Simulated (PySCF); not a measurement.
## How the method changes the constants of At₂

State: ¹Σg⁺ (singlet), closed shell. Set-up: PySCF, scalar-relativistic core potentials, basis sets At cc-pVDZ-PP with ECP60. De refers to At + At in their high-spin ground configurations, without counterpoise correction.

| Level | Re (Å) | ωe (cm⁻¹) | De (eV) |
| --- | --- | --- | --- |
| RHF | 2.880 | 163 | 0.339 |
| RHF-MP2 | 2.897 | 156 | 1.39 |
| RHF-SCS-MP2 | 2.910 | 152 | 1.29 |
| RHF-CCSD | 2.919 | 149 | 1.24 |
| RHF-CCSD(T) | 2.928 | 144 | 1.33 |
| PBE | 2.904 | 149 | 1.91 |
| BLYP | 2.951 | 139 | 1.72 |
| r²SCAN | 2.889 | 154 | 1.69 |
| PBE0 | 2.872 | 158 | 1.69 |
| M06 | 2.929 | 145 | 1.84 |
| CAM-B3LYP | 2.879 | 159 | 1.45 |
| B2PLYP | 2.905 | 152 | 1.50 |

Task: Which functional lies closest to RHF-CCSD(T) in De, which farthest, and by how much do they differ from it?

Result: Closest is CAM-B3LYP (-4.9 pm in Re, +10.4 % in ωe, +0.12 eV in De against RHF-CCSD(T) in the same basis), farthest PBE (-2.4 pm in Re, +3.5 % in ωe, +0.58 eV in De). CCSD(T) converges more slowly with the basis than the functionals do and binds too weakly in this one, so the order can change at the basis-set limit.

Task: What does a quarter of exact exchange do here, going from PBE to PBE0?

Result: PBE0 less PBE: -3.2 pm in Re, +6.0 % in ωe, -0.22 eV in De. Exact exchange removes part of the self-interaction that spreads semilocal densities, and in most molecules shortens and stiffens the bond and lowers De.

Task: What does the step from GGA to meta-GGA do here, going from PBE to r²SCAN?

Result: r²SCAN less PBE: -1.5 pm in Re, +3.4 % in ωe, -0.22 eV in De. 

Correlated steps freeze 8 core orbitals. Correlated levels converge slowly with the basis: in double zeta they bind strong bonds too weakly, by up to about 1 eV, and carry superposition errors of some tenths. Spin–orbit coupling is left out, which matters for elements this heavy, above all for dissociation energies. Where the molecule has an RHF reference, its open-shell atoms are computed with UHF. B2PLYP dipoles, levels and charges come from its SCF part alone.

The whole job (state search and all levels along the bond) took about 2.5 min on 1 thread of Arm Neoverse N1 (shared host), peak memory 0.51 GiB.
